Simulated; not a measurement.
Reaction (isomerisation): `Cl[SiH]1CN1` → `C=N[SiH2]Cl`

Gas-phase electronic energies from the program, PBE0-D4/def2-TZVP geometries. CCSD(T)/CBS is the MP2 limit (def2-TZVPP, def2-QZVPP) plus CCSD(T) − MP2 in def2-TZVPP, frozen cores. Functionals use def2-TZVPP. B3LYP here is the variant with VWN-RPA as its local correlation; programs differ in this. HSE06 is defined as in plane-wave codes. One conformer a species, not always the lowest.

```json
{"level": "revPBE-D4", "ΔE (eV)": "-0.57"}
{"level": "B3LYP-D4", "ΔE (eV)": "-0.75"}
{"level": "BHLYP-D4", "ΔE (eV)": "-0.77"}
{"level": "PBE-QIDH", "ΔE (eV)": "-0.51"}
{"level": "B3LYP", "ΔE (eV)": "-0.74"}
{"level": "r2SCAN0", "ΔE (eV)": "-0.52"}
{"level": "HSE06", "ΔE (eV)": "-0.49"}
{"level": "SCS-MP2/def2-TZVPP", "ΔE (eV)": "-0.72"}
```

Task: What does CCSD(T)/CBS give? (Estimate.)

Result: The calculation gave: -0.65 eV. The listed levels differ from it by 0.08, -0.10, -0.12, 0.14, -0.09, 0.13, 0.16, -0.07 eV.

Task: What do rigid-rotor, harmonic-oscillator terms from PBE0-D4/def2-TZVP frequencies (298.15 K, 1 bar) make of the CCSD(T)/CBS value? (An estimate is asked.)

Result: The calculation gave: ΔZPE = -0.08 eV, ΔH = -0.72 eV, ΔS = 10 J/(mol·K), ΔG = -0.75 eV.

Largest T1 diagnostic among the species: 0.012.

In def2-TZVPP, CCSD(T) changes the Hartree–Fock value by +0.33 eV (the triples alone add +0.02 eV) and MP2 changes it by +0.42 eV. At CCSD(T), def2-SVP lies −0.21 eV from the extrapolated value and def2-TZVPP −0.04 eV. Leaving LDA and LC-ωPBE aside and taking each functional with its dispersion term where it has one, the values, not all of them listed here, spread over 0.30 eV, from BLYP-D4 to HSE06-D4. LDA lies +0.22 eV from PBE without D4.

CCSD(T)/CBS has its own doubt, a few kJ/mol and more with outer-core shells, so smaller differences from it don't rank the levels.

Wall-clock times of runs on species here (8 atoms): BLYP-D4/def2-TZVPP single point (2 runs), 2.4 to 2.7 s each; CCSD(T)/def2-SVP single point (2 runs), 2.5 to 2.9 s each; LC-wPBE/def2-TZVPP single point (2 runs), 3 to 3.4 s each; B3LYP-D4/def2-TZVPP single point (2 runs), 5.5 to 6 s each; PBE0-D4/def2-TZVP relaxation (2 runs), 37 s each; PBE0-D4/def2-TZVP vibrational analysis (2 runs), 2 to 2.3 min each. They ran on 2 threads of Arm Neoverse V1 or Intel Xeon Platinum 8259CL. The hosts were shared with other jobs. The program was a development build.
